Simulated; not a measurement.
All-electron atom: Bk11+ in [Hg] 5f4 6p2 (the NIST ground configuration).

Calculated with a radial shooting solver on a logarithmic mesh with Libxc functionals: Dirac Kohn-Sham, BLYP, spin-unpolarised, spherical densities, finite nucleus; open shells fill j = l - 1/2 first; Fermi nuclear charge, rms radius 5.82 fm (estimated from 0.836 A^(1/3) + 0.57 fm).

Energy parts (eV):
total: -875378.20
kinetic: 1104108.43
electron-nucleus: -2273486.19
Hartree: 308237.37
exchange-correlation: -14237.82

Orbitals (lengths in bohr, moments of r in powers of bohr):
| orbital | occ. | eigenvalue (eV) | <1/r> |
|---|---|---|---|
| 1s1/2 | 2 | -131891.1 | 135.0 |
| 2s1/2 | 2 | -25288.83 | 34.58 |
| 2p1/2 | 2 | -24470.16 | 34.61 |
| 2p3/2 | 4 | -19473.05 | 24.24 |
| 3s1/2 | 2 | -6626.356 | 12.50 |
| 3p1/2 | 2 | -6245.208 | 12.43 |
| 3p3/2 | 4 | -5077.853 | 9.678 |
| 3d3/2 | 4 | -4472.708 | 9.582 |
| 3d5/2 | 6 | -4243.312 | 9.059 |
| 4s1/2 | 2 | -1872.135 | 5.370 |
| 4p1/2 | 2 | -1696.040 | 5.265 |
| 4p3/2 | 4 | -1383.266 | 4.321 |
| 4d3/2 | 4 | -1103.131 | 4.147 |
| 4d5/2 | 6 | -1046.682 | 3.963 |
| 4f5/2 | 6 | -677.8627 | 3.717 |
| 4f7/2 | 8 | -662.4797 | 3.648 |
| 5s1/2 | 2 | -561.4861 | 2.434 |
| 5p1/2 | 2 | -489.7162 | 2.326 |
| 5p3/2 | 4 | -409.5816 | 1.975 |
| 5d3/2 | 4 | -302.9900 | 1.773 |
| 5d5/2 | 6 | -290.6243 | 1.705 |
| 5f5/2 | 4 | -170.3945 | 1.340 |
| 5f7/2 | 0 | -168.1844 | 1.318 |
| 6s1/2 | 2 | -212.1461 | 1.138 |
| 6p1/2 | 2 | -186.7697 | 1.060 |
| 6p3/2 | 0 | -166.8928 | 0.9334 |

The highest occupied level is 5f5/2 at -170.39 eV. The density falls to 0.001 e/bohr^3 at r = 2.50 bohr. Summed over all electrons, <r^2> = 25.79 bohr^2, which gives a Langevin (diamagnetic) susceptibility term of -20.4 x 10^-6 cm^3/mol. The electron density at the nucleus is 9.458e+06 e/bohr^3. For comparison, the ionisation energy in NIST's Atomic Spectra Database is 195 eV (theoretical). In exact Kohn-Sham theory the highest level is minus the ionisation energy, but local and semilocal functionals leave it too shallow, through self-interaction and a potential that decays too fast; potentials with the right tail come closer.

Beside tabulated values, note that spin-unpolarised runs miss the spin-polarisation part of the exchange energy of open shells.

The run behind this needed 0.19 s of wall time on one thread (processor not recorded).
